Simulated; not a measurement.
The neptunium ion Np77+, configuration [Ne] 3s2 3p4 (the NIST ground configuration).

Method: Dirac Kohn-Sham, relativistic LDA (MacDonald-Vosko exchange, VWN5 correlation), spin-unpolarised, spherical densities, finite nucleus; open shells fill j = l - 1/2 first; Fermi nuclear charge, rms radius 5.7436 fm; computed with a radial shooting solver on a logarithmic mesh with Libxc functionals.

Energy parts (eV):
part                       energy
total                  -574580.99
kinetic                 742021.99
electron-nucleus      -1360348.84
Hartree                  47958.01
exchange-correlation     -4212.15

Orbitals (lengths in bohr, moments of r in powers of bohr; r(max) is where P^2 peaks):
orbital  occ.  eigenvalue (eV)       <r^4>    r(max)
1s1/2       2        -124890.8   1.885e-07  0.008022
2s1/2       2        -28956.01  0.00002430   0.04781
2p1/2       2        -28285.89  0.00001375   0.03399
2p3/2       4        -24235.15  0.00002576   0.04288
3s1/2       2        -11557.89   0.0006812    0.1301
3p1/2       2        -11309.45   0.0005541    0.1196
3p3/2       2        -10213.31   0.0008348    0.1353
3d3/2       0        -9903.398   0.0004734    0.1021
3d5/2       0        -9663.870   0.0005328    0.1062
4s1/2       0        -6104.898    0.007734    0.2604

The highest occupied level is 3p3/2 at -10213.3 eV. The electron density at the nucleus is 6.605e+06 e/bohr^3. The density falls to 0.001 e/bohr^3 at r = 0.44 bohr. For comparison, the ionisation energy in NIST's Atomic Spectra Database is 10300 eV (theoretical). In exact Kohn-Sham theory the highest level is minus the ionisation energy; the functional's error, spin-orbit coupling or QED terms that a run lacks, the filling of open shells and the uncertainty of a tabulated value can all part the two.

Beside tabulated values, note that spin-unpolarised runs miss the spin-polarisation part of the exchange energy of open shells.

The calculation behind this took 0.05 s of wall time on one thread (processor not recorded).
